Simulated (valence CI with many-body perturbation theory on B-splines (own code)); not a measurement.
Results of a calculation; reference values are marked as such.
## Hyperfine factors and g values of Lr³²⁺

Method: relativistic CI+MBPT: three valence electrons over a frozen Dirac-Fock core [Xe] 4f14, radial functions for each j: 7 s, 7 p, 8 d, 6 f, 4 g, 1 h, with the one-electron correlation potential Σ1 (screened to all orders), the two-electron term Σ2, the three-electron term Σ3, Breit, model QED; selected single and double excitations, second order for the rest, scaled by the run's own slope (own B-spline code, finite nucleus).

The last digits are not significant, and no measured levels were compared; by estimate large intervals hold to a few tenths of a per cent, small ones and those within an open d or f shell to about a per cent. The list stops below the first excitations out of the core.

A/g_I is the dipole constant over the nuclear g factor μ/I (μ in nuclear magnetons, uniformly magnetised nucleus), B/Q the quadrupole constant per barn. Both hold the static response of the core; the bare values leave it out. Large factors of s and p1/2 electrons are usually good to 5 to 10 %; those of open d and f shells near neutrality can be off by tens of per cent, and small factors of p3/2, d and f electrons come from cancelling terms and can be off by a factor of two or in sign, in half-filled shells by more. B is blank for J = 1/2, where it vanishes, and for nearly pure S terms. Energies count from the lowest level.

Levels are named by their leading jj configuration (3d3/2^4 stands for four electrons in 3d with j = 3/2), which in mixed levels can hold well under half, so a name can repeat and another be missing. Letters in brackets count levels of one name in rising energy.

| Level | E (eV) | g | A/g_I (MHz) | A/g_I bare | B/Q (MHz/b) | B/Q bare |
| --- | --- | --- | --- | --- | --- | --- |
| (5d3/2^3) J=3/2 | 0.000 | 0.738 | 25900 | 24600 | -19500 | -18100 |
| (5d3/2^2 5d5/2) J=5/2 [a] | 21.182 | 1.061 | 12800 | 13700 | -10700 | -10100 |
| (5d3/2^2 5d5/2) J=3/2 | 22.682 | 1.173 | 9070 | 10800 | -2790 | -2530 |
| (5d3/2^2 5d5/2) J=7/2 | 24.156 | 1.041 | 14300 | 15100 | 7510 | 6610 |
| (5d3/2^2 5d5/2) J=9/2 | 24.198 | 1.035 | 14800 | 15600 | 19600 | 17500 |
| (5d3/2^2 5d5/2) J=1/2 | 24.203 | 1.808 | -17800 | -12200 |  |  |
| (5d3/2^2 5d5/2) J=5/2 [b] | 30.548 | 1.231 | 6830 | 9010 | 31500 | 28600 |
| (5d3/2 5d5/2^2) J=7/2 [a] | 44.880 | 1.133 | 9410 | 10700 | -3690 | -3490 |
| (5d3/2 5d5/2^2) J=9/2 | 46.342 | 1.137 | 10100 | 11500 | 3980 | 3240 |
| (5d3/2 5d5/2^2) J=3/2 [a] | 47.404 | 1.113 | 11700 | 13100 | -17800 | -16200 |
| (5d3/2 5d5/2^2) J=1/2 | 48.215 | 1.522 | -9320 | -6110 |  |  |
| (5d3/2 5d5/2^2) J=5/2 [a] | 48.414 | 1.319 | 626 | 2850 | 20900 | 19000 |
| (5d3/2 5d5/2^2) J=11/2 | 48.998 | 1.088 | 12000 | 13100 | 37900 | 34600 |
| (5d3/2 5d5/2^2) J=5/2 [b] | 51.062 | 1.087 | 13000 | 14300 | -7650 | -6980 |
| (5d3/2 5d5/2^2) J=7/2 [b] | 51.174 | 1.087 | 12500 | 13700 | 8210 | 7740 |
| (5d3/2 5d5/2^2) J=3/2 [b] | 56.587 | 0.870 | 22600 | 22600 | 25200 | 23000 |
| (5d5/2^3) J=9/2 | 69.985 | 1.172 | 7640 | 9100 | 1990 | 1860 |
| (5d5/2^3) J=3/2 | 73.397 | 1.157 | 8040 | 9360 | 989 | 916 |
| (5d5/2^3) J=5/2 | 76.256 | 1.175 | 7620 | 9120 | 1800 | 1680 |

Time and hardware: the run behind this took 49 s of wall time on one thread of Intel Xeon at 2.3 GHz. The host was shared with other jobs.
